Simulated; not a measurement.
`CB(C)C=S` + `[CH3][SbH2]` → `C[CH2][SbH2]` + `CBC=S`  (formal exchange of groups at a C–B bond)

Computed with an electronic-structure code on PBE0-D4/def2-TZVP structures; ΔE is electronic, products minus reactants. CBS: MP2 limit from def2 TZ/QZ plus the TZ coupled-cluster correction, frozen cores. DFT in def2-TZVPP. B3LYP here is the variant with VWN-RPA as its local correlation; programs differ in this. Elements past krypton have def2 core potentials. For Sb outer-core shells are correlated without core-valence functions, which leaves a few kJ/mol of doubt a bond. Each species was taken in one conformer, which may not be the lowest.

`CB(C)C=S`:

Cartesian coordinates in Å:
```
C 1.160 -0.931 -0.263
B -0.104 -0.028 -0.059
C -0.423 0.657 1.310
C -1.038 0.210 -1.276
S -0.681 1.520 -2.158
H 1.033 -1.733 -0.995
H 1.547 -1.342 0.672
H 1.939 -0.269 -0.666
H -1.056 -0.045 1.873
H -0.988 1.585 1.219
H 0.467 0.825 1.921
H -1.858 -0.449 -1.577
```

`[CH3][SbH2]`:

Cartesian coordinates in Å:
```
C 0.588 -0.547 0.342
Sb -0.960 0.135 -1.004
H 0.238 -1.446 0.849
H 1.474 -0.794 -0.242
H 0.832 0.217 1.076
H -0.233 1.662 -1.266
H -1.939 0.774 0.245
```

`C[CH2][SbH2]`:

Cartesian coordinates in Å:
```
C 0.200 -1.101 0.052
C 0.772 0.291 -0.135
Sb -0.674 1.906 -0.044
H 0.985 -1.863 -0.005
H -0.544 -1.332 -0.714
H -0.290 -1.203 1.023
H 1.268 0.393 -1.103
H 1.521 0.522 0.628
H -1.442 1.285 1.355
H -1.796 1.103 -1.058
```

`CBC=S`:

Cartesian coordinates in Å:
```
C -0.206 1.091 0.503
B 0.557 -0.137 -0.101
C -0.154 -1.276 -0.841
S -0.342 -2.257 0.435
H -1.289 0.968 0.557
H 0.000 1.954 -0.145
H 0.173 1.360 1.492
H 1.754 -0.199 -0.050
H -0.492 -1.506 -1.849
```

```csv
level,ΔE (kJ/mol),difference from CCSD(T)/CBS
PBE-D4,50.6,-4.8
r2SCAN-D4,56.3,0.9
PBE0-D4,54.8,-0.6
B3LYP-D4,58.4,3.0
ωB97X-V,58.9,3.5
ωB97M-V,58.6,3.2
B2PLYP,56.9,1.5
PBE,50.7,-4.7
r2SCAN,56.0,0.6
PBE0,54.8,-0.6
B3LYP,58.9,3.5
HF/def2-TZVPP,69.4,14.0
MP2/def2-TZVPP,53.1,-2.3
SCS-MP2/def2-TZVPP,54.3,-1.1
CCSD/def2-TZVPP,58.2,2.8
CCSD(T)/def2-TZVPP,54.8,-0.6
HF/def2-QZVPP,69.5,14.1
MP2/def2-QZVPP,53.4,-2.0
SCS-MP2/def2-QZVPP,54.9,-0.5
HF/CBS(def2),69.6,14.2
MP2/CBS(def2),53.7,-1.7
CCSD/CBS(def2),58.8,3.4
CCSD(T)/CBS,55.4,0
```

Largest T1 diagnostic among the species: 0.019.

From PBE to PBE0 (25 % exact exchange), in def2-TZVPP and without D4, ΔE moves by +4.0 kJ/mol. In def2-TZVPP, CCSD(T) changes the Hartree–Fock value by −14.7 kJ/mol (the triples alone add −3.5 kJ/mol) and MP2 changes it by −16.4 kJ/mol.

CCSD(T)/CBS has its own doubt, a few kJ/mol and more with outer-core shells, so smaller differences from it don't rank the levels.

Wall-clock times of runs on species here (7 to 12 atoms): PBE-D4/def2-TZVPP single point (4 runs), 1.3 to 3.6 s each; B3LYP-D4/def2-TZVPP single point (4 runs), 2.4 to 6.5 s each; wB97X-V/def2-TZVPP single point (4 runs), 4.2 to 12 s each; wB97M-V/def2-TZVPP single point (4 runs), 4.9 to 17 s each; PBE0-D4/def2-TZVP relaxation (4 runs), 7 s to 3.9 min each; CCSD(T)/def2-TZVPP single point (4 runs), 18 s to 2.8 min each. They ran on 2 to 4 threads of Arm Neoverse V1 or Arm Neoverse V2 (where recorded). Some hosts were shared, and the program was a development build.
